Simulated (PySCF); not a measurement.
# Er(CH3)3 at several levels of theory

Computed with PySCF 2.14.0 (density fitting, no spin-orbit coupling) at the geometry relaxed with PBE:

```xyz
13
Er(CH3)3 (singlet in the valence; each metal's 4f electrons, 11 of them, lie in its core potential, out of spins and levels)
Er    0.0000    0.0000   -0.8750
C     2.1631   -0.0013    0.0243
H     2.9664    0.3303   -0.6763
H     2.2129    0.6877    0.8995
H     2.4573   -1.0103    0.3946
C    -1.0804    1.8740    0.0243
H    -1.7693    2.4038   -0.6763
H    -1.7020    1.5726    0.8995
H    -0.3537    2.6333    0.3946
C    -1.0827   -1.8727    0.0243
H    -1.1971   -2.7341   -0.6763
H    -0.5109   -2.2603    0.8995
H    -2.1036   -1.6230    0.3946
```

| level | basis | state | HOMO (eV) | gap (eV) | charge on Er1 (e) | population of f-type functions on Er1 (polarisation alone where 4f lies in the core) | dipole about the centre of mass (D) | largest force component (eV/Å) |
| --- | --- | --- | --- | --- | --- | --- | --- | --- |
| PBE | Er lcecp-1-SVP with ECP57, C def2-SVP, H def2-SVP | singlet | -4.99 | 2.72 | 0.85 | 0.02 | 4.00 | 0.01 |
| HF | the same | singlet | -9.18 | 9.21 | 1.49 | 0.03 | 5.55 | 0.95 |
| CAM-B3LYP | the same | singlet | -7.55 | 6.48 | 1.01 | 0.03 | 4.68 | 0.28 |
| r2SCAN | the same | singlet | -5.22 | 3.28 | 1.04 | 0.02 | 4.42 | 0.20 |
| PBE | Er lcecp-1-TZVP with ECP57, C def2-TZVP, H def2-TZVP | singlet | -5.12 | 2.75 | 1.37 | 0.02 | 4.27 | 0.31 |

In the lcecp rows the 4f levels are missing from HOMO and gap, and the state counts the valence alone.

Charges are Mulliken's, which hang on the basis. The relaxation used the grid (50, 194), these runs (75, 302) or, all-electron (x2c bases, spin-free X2C Hamiltonian), (99, 590).

Question: What does TPSSh with Er lcecp-1-SVP with ECP57, C def2-SVP, H def2-SVP give here?

Answer: state singlet, HOMO (eV) -5.55, gap (eV) 3.66, charge on Er1 (e) 1.05, population of f-type functions on Er1 (polarisation alone where 4f lies in the core) 0.02, dipole about the centre of mass (D) 4.51, largest force component (eV/Å) 0.24. Time: 13 s on 2 threads of Arm Neoverse V1, with other jobs on the host, from an already converged density.

In the first row's basis the gap widens with exact exchange: 2.7 to 3.3 eV for PBE, r2SCAN (none); 3.7 eV for TPSSh (a fixed share); 6.5 to 9.2 eV for CAM-B3LYP, Hartree–Fock (rising or full at long range).

A frequency check found unstable modes (3, the lowest at -32 cm⁻¹), so the relaxed geometry is a saddle point, or these are noise. An lcecp potential fixes the number of 4f electrons, so in runs with it no electron can move into or out of that shell.
